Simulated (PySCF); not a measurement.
These are PBE-D3(BJ)/def2-TZVP // r2SCAN-D4/def2-SVP (PySCF) values and carry that method's errors. Gas-phase values, no solvent. 

Reference species: [Ag(NH3)(CH3)] (neutral, multiplicity 1).

```json
{
 "LUMO": "-1.20 eV",
 "HOMO–LUMO gap": "3.39 eV",
 "coordination_number": "2"
}
```

After one change: the LUMO falls by 2.85 eV; the HOMO–LUMO gap falls by 0.33 eV; the coordination number stays essentially unchanged.

Task: Name the change that produced these shifts. The new species is one of these.
A) [Ag(CNH)(CN)]
B) [Ag(CO)(CN)]
C) [Ag(C2H4)(CN)]
D) [Ag(NH3)(H)]

Result: B, [Ag(CO)(CN)]
